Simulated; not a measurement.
Species: Fl. Configuration: [Rn] 5f14 6d10 7s2 7p1.5 7d0.5 (fractional occupations, a model configuration).

All-electron calculation, Dirac Kohn-Sham, LDA (Slater exchange, Perdew-Wang correlation), spin-unpolarised, spherical densities, finite nucleus; open shells are shared between the two j in proportion to 2j + 1; Fermi nuclear charge, rms radius 6.1 fm (estimated from 0.836 A^(1/3) + 0.57 fm). Program: a radial shooting solver on a logarithmic mesh with Libxc functionals.

Energy parts (eV):
| part | energy |
|---|---|
| total | -1353000.78 |
| kinetic | 1971220.70 |
| electron-nucleus | -3784038.52 |
| Hartree | 479005.32 |
| exchange-correlation | -19188.27 |

Orbitals (lengths in bohr, moments of r in powers of bohr; r(max) is where P^2 peaks; r(90%) holds 90 % of the orbital's charge):
[
 {"orbital": "1s1/2", "occ.": "2", "eigenvalue (eV)": "-200779.3", "r(90%)": "0.0182", "r(max)": "0.005027", "small-component weight": "2.15e-01"},
 {"orbital": "2s1/2", "occ.": "2", "eigenvalue (eV)": "-41158.35", "r(90%)": "0.0631", "r(max)": "0.03345", "small-component weight": "5.34e-02"},
 {"orbital": "2p1/2", "occ.": "2", "eigenvalue (eV)": "-40218.40", "r(90%)": "0.0529", "r(max)": "0.02145", "small-component weight": "5.43e-02"},
 {"orbital": "2p3/2", "occ.": "4", "eigenvalue (eV)": "-28218.70", "r(90%)": "0.0713", "r(max)": "0.03386", "small-component weight": "4.03e-02"},
 {"orbital": "3s1/2", "occ.": "2", "eigenvalue (eV)": "-11075.10", "r(90%)": "0.154", "r(max)": "0.09667", "small-component weight": "1.88e-02"},
 {"orbital": "3p1/2", "occ.": "2", "eigenvalue (eV)": "-10590.38", "r(90%)": "0.146", "r(max)": "0.08755", "small-component weight": "1.90e-02"},
 {"orbital": "3p3/2", "occ.": "4", "eigenvalue (eV)": "-7680.705", "r(90%)": "0.180", "r(max)": "0.1115", "small-component weight": "1.48e-02"},
 {"orbital": "3d3/2", "occ.": "4", "eigenvalue (eV)": "-6894.956", "r(90%)": "0.159", "r(max)": "0.08411", "small-component weight": "1.47e-02"},
 {"orbital": "3d5/2", "occ.": "6", "eigenvalue (eV)": "-6409.226", "r(90%)": "0.167", "r(max)": "0.08991", "small-component weight": "1.38e-02"},
 {"orbital": "4s1/2", "occ.": "2", "eigenvalue (eV)": "-3192.396", "r(90%)": "0.319", "r(max)": "0.2143", "small-component weight": "7.37e-03"},
 {"orbital": "4p1/2", "occ.": "2", "eigenvalue (eV)": "-2949.725", "r(90%)": "0.316", "r(max)": "0.2082", "small-component weight": "7.32e-03"},
 {"orbital": "4p3/2", "occ.": "4", "eigenvalue (eV)": "-2115.781", "r(90%)": "0.377", "r(max)": "0.2519", "small-component weight": "5.70e-03"},
 {"orbital": "4d3/2", "occ.": "4", "eigenvalue (eV)": "-1732.367", "r(90%)": "0.373", "r(max)": "0.2378", "small-component weight": "5.47e-03"},
 {"orbital": "4d5/2", "occ.": "6", "eigenvalue (eV)": "-1600.399", "r(90%)": "0.389", "r(max)": "0.2489", "small-component weight": "5.15e-03"},
 {"orbital": "4f5/2", "occ.": "6", "eigenvalue (eV)": "-1097.516", "r(90%)": "0.370", "r(max)": "0.2027", "small-component weight": "4.79e-03"},
 {"orbital": "4f7/2", "occ.": "8", "eigenvalue (eV)": "-1058.449", "r(90%)": "0.377", "r(max)": "0.2074", "small-component weight": "4.66e-03"},
 {"orbital": "5s1/2", "occ.": "2", "eigenvalue (eV)": "-845.5540", "r(90%)": "0.616", "r(max)": "0.4257", "small-component weight": "2.83e-03"},
 {"orbital": "5p1/2", "occ.": "2", "eigenvalue (eV)": "-735.0527", "r(90%)": "0.629", "r(max)": "0.4283", "small-component weight": "2.73e-03"},
 {"orbital": "5p3/2", "occ.": "4", "eigenvalue (eV)": "-492.1505", "r(90%)": "0.751", "r(max)": "0.5101", "small-component weight": "2.07e-03"},
 {"orbital": "5d3/2", "occ.": "4", "eigenvalue (eV)": "-329.8259", "r(90%)": "0.804", "r(max)": "0.5254", "small-component weight": "1.82e-03"},
 {"orbital": "5d5/2", "occ.": "6", "eigenvalue (eV)": "-295.9065", "r(90%)": "0.840", "r(max)": "0.5481", "small-component weight": "1.69e-03"},
 {"orbital": "5f5/2", "occ.": "6", "eigenvalue (eV)": "-103.3212", "r(90%)": "1.000", "r(max)": "0.5842", "small-component weight": "1.26e-03"},
 {"orbital": "5f7/2", "occ.": "8", "eigenvalue (eV)": "-95.9342", "r(90%)": "1.02", "r(max)": "0.5964", "small-component weight": "1.21e-03"},
 {"orbital": "6s1/2", "occ.": "2", "eigenvalue (eV)": "-163.2308", "r(90%)": "1.24", "r(max)": "0.8379", "small-component weight": "8.65e-04"},
 {"orbital": "6p1/2", "occ.": "2", "eigenvalue (eV)": "-122.1902", "r(90%)": "1.33", "r(max)": "0.8751", "small-component weight": "7.70e-04"},
 {"orbital": "6p3/2", "occ.": "4", "eigenvalue (eV)": "-69.3713", "r(90%)": "1.66", "r(max)": "1.066", "small-component weight": "5.12e-04"},
 {"orbital": "6d3/2", "occ.": "4", "eigenvalue (eV)": "-21.9925", "r(90%)": "2.20", "r(max)": "1.256", "small-component weight": "3.13e-04"},
 {"orbital": "6d5/2", "occ.": "6", "eigenvalue (eV)": "-17.6256", "r(90%)": "2.39", "r(max)": "1.332", "small-component weight": "2.70e-04"},
 {"orbital": "7s1/2", "occ.": "2", "eigenvalue (eV)": "-17.6123", "r(90%)": "3.13", "r(max)": "1.891", "small-component weight": "1.45e-04"},
 {"orbital": "7p1/2", "occ.": "0.5", "eigenvalue (eV)": "-8.8635", "r(90%)": "3.91", "r(max)": "2.192", "small-component weight": "9.40e-05"},
 {"orbital": "7p3/2", "occ.": "1", "eigenvalue (eV)": "-4.3175", "r(90%)": "5.54", "r(max)": "2.982", "small-component weight": "4.47e-05"},
 {"orbital": "7d3/2", "occ.": "0.2", "eigenvalue (eV)": "-0.4566", "r(90%)": "19.1", "r(max)": "10.81", "small-component weight": "2.40e-06"},
 {"orbital": "7d5/2", "occ.": "0.3", "eigenvalue (eV)": "-0.4396", "r(90%)": "19.6", "r(max)": "11.30", "small-component weight": "2.15e-06"}
]

The highest occupied level is 7d5/2 at -0.440 eV. The density falls to 0.001 e/bohr^3 at r = 4.56 bohr. Summed over all electrons, <r^2> = 175.7 bohr^2, which gives a Langevin (diamagnetic) susceptibility term of -139 x 10^-6 cm^3/mol. The electron density at the nucleus is 4.175e+07 e/bohr^3.

The run behind this needed 0.34 s of wall time on one thread (processor not recorded).
